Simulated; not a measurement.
One group Y is varied and pulled off as a radical: cubic cage (HSiO1.5)7(YSiO1.5). All species are isolated molecules in the gas phase. Each species was relaxed from one start; no search for lower structures was made at this level. Strings in code marks are SMILES.

A: Y = ethyl (cubic cage (HSiO1.5)7(ethylSiO1.5))
B: Y = cyclopentyl (cubic cage (HSiO1.5)7(cyclopentylSiO1.5))
C: Y = trifluoromethyl (cubic cage (HSiO1.5)7(trifluoromethylSiO1.5))
D: Y = n-butyl (cubic cage (HSiO1.5)7(n-butylSiO1.5))
E: Y = benzyl (cubic cage (HSiO1.5)7(benzylSiO1.5))

Problem. Put the candidates in order of HOMO, lowest first, for PBE0-D3(BJ)/def2-SVP // PBE-D3(BJ)/def2-SVP.

Solution. C (-9.16 eV), A (-8.84 eV), D (-8.71 eV), B (-8.63 eV), E (-6.89 eV)
